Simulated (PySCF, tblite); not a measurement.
Isomers of C8H12NP, one GFN2-xTB conformer each. Single-point energies are computed at PBE0/pcSseg-1 (PySCF, gas phase, no added dispersion term), electronic only.

Problem. Rank them by PBE0/pcSseg-1 energy, lowest first (kcal/mol).
A. `Cc1cccpc1N(C)C`
B. `[CH2:1]=[P:2]1([n:3]2[cH:4][cH:5][cH:6][cH:7]2)[CH2:8][CH2:9][CH2:10]1` with C1–P2–N3–C4 -47°, C1–P2–C8–C9 -158°, P2–C8–C9–C10 20°, C8–C9–C10–P2 -19°, C1–P2–C10–C9 131°
C. `Cc1cc(N(C)C)ccp1`
D. `c1pccc(c1N(C)C)C`
E. `CC(C)(C)c1cpccn1`
F. `[CH3:1][c:2]1[cH:3][n:4][c:5]([CH:6]([CH3:7])[CH3:8])[p:9][cH:10]1` with N4–C5–C6–C7 61°
G. `[CH3:1][CH2:2][CH2:3][PH:4][c:5]1[cH:6][cH:7][cH:8][n:9][cH:10]1` with C1–C2–C3–P4 63°, C2–C3–P4–C5 166°, C3–P4–C5–C6 82°
H. `[CH3:1][c:2]1[cH:3][p:4][c:5]([CH3:6])[n:7]1[CH:8]1[CH2:9][CH2:10]1` with C5–N7–C8–C9 -131°
I. `[CH3:1][C@@H:2]1[C@H:3]([CH3:4])[P:5]1[n:6]1[cH:7][cH:8][cH:9][cH:10]1` with C3–P5–N6–C7 120°

Solution. F (0.0), E (2.2), G (2.8), C (7.5), D (10.1), I (11.3), A (11.3), H (14.7), B (45.5).

As drawn, the highest has a four-membered ring, which the lowest lacks. Neighbours under 2.5 kcal/mol apart (Cc1cnc(C(C)C)pc1 and CC(C)(C)c1cpccn1; CC(C)(C)c1cpccn1 and CCCPc1cccnc1; Cc1ccpcc1N(C)C and C[C@@H]1[C@H](C)P1n1cccc1; C[C@@H]1[C@H](C)P1n1cccc1 and Cc1cccpc1N(C)C) can change places with a better method, another conformer or zero-point energy. GFN2-xTB itself gives, in the same order: 2.6, 5.4, 5.9, 8.0, 9.4, 0.0, 9.2, 4.4, 31.6. GFN2-xTB puts C[C@@H]1[C@H](C)P1n1cccc1 lowest instead; measured from each level's own lowest isomer, the values differ by up to 13.9 kcal/mol (C=P1(n2cccc2)CCC1: 31.6 against 45.5).

Problem. Which frontier levels, dipoles and rotational constants go with these structures?

Solution. 
| SMILES | HOMO (eV, PBE0/pcSseg-1) | LUMO (eV) | dipole (D) | A, B, C (MHz) |
| --- | --- | --- | --- | --- |
| Cc1cnc(C(C)C)pc1 | -6.85 | -1.69 | 1.82 | 2284, 744.7, 640.6 |
| CC(C)(C)c1cpccn1 | -7.26 | -1.93 | 0.41 | 2207, 811.0, 681.6 |
| CCCPc1cccnc1 | -6.81 | -0.90 | 2.18 | 3255, 530.6, 507.0 |
| Cc1cc(N(C)C)ccp1 | -5.49 | -0.63 | 4.48 | 2093, 791.2, 583.0 |
| Cc1ccpcc1N(C)C | -6.07 | -1.18 | 2.63 | 1793, 939.5, 668.0 |
| C[C@@H]1[C@H](C)P1n1cccc1 | -6.15 | 0.30 | 2.38 | 2634, 721.1, 630.0 |
| Cc1cccpc1N(C)C | -5.96 | -1.18 | 1.73 | 1692, 1093, 721.6 |
| Cc1cpc(C)n1C1CC1 | -5.73 | 0.10 | 4.30 | 1711, 1096, 705.7 |
| C=P1(n2cccc2)CCC1 | -5.73 | 0.25 | 2.85 | 2071, 946.5, 806.0 |

Problem. What happens when harmonic zero-point energies from GFN2-xTB frequencies are added?

Solution. 
```tsv
SMILES	ZPE (kcal/mol)	electronic (kcal/mol)	with ZPE (kcal/mol)
Cc1cnc(C(C)C)pc1	113.1	0.0	0.0
CC(C)(C)c1cpccn1	113.4	2.2	2.5
CCCPc1cccnc1	111.8	2.8	1.5
Cc1cc(N(C)C)ccp1	112.8	7.5	7.2
Cc1ccpcc1N(C)C	113.3	10.1	10.2
C[C@@H]1[C@H](C)P1n1cccc1	113.0	11.3	11.1
Cc1cccpc1N(C)C	113.2	11.3	11.3
Cc1cpc(C)n1C1CC1	114.0	14.7	15.6
C=P1(n2cccc2)CCC1	111.3	45.5	43.6
```

The zero-point energies span 2.7 kcal/mol. The lowest isomer stays, but the order above it changes.

Wall time of the runs with 22 atoms in the input, where recorded: PBE0/pcSseg-1 NMR shielding in PySCF (9 runs), 55 s to 2.4 min each. They ran on one thread of various Arm Neoverse and Intel Xeon processors (where recorded). Some hosts were shared with other jobs, which can slow a run.
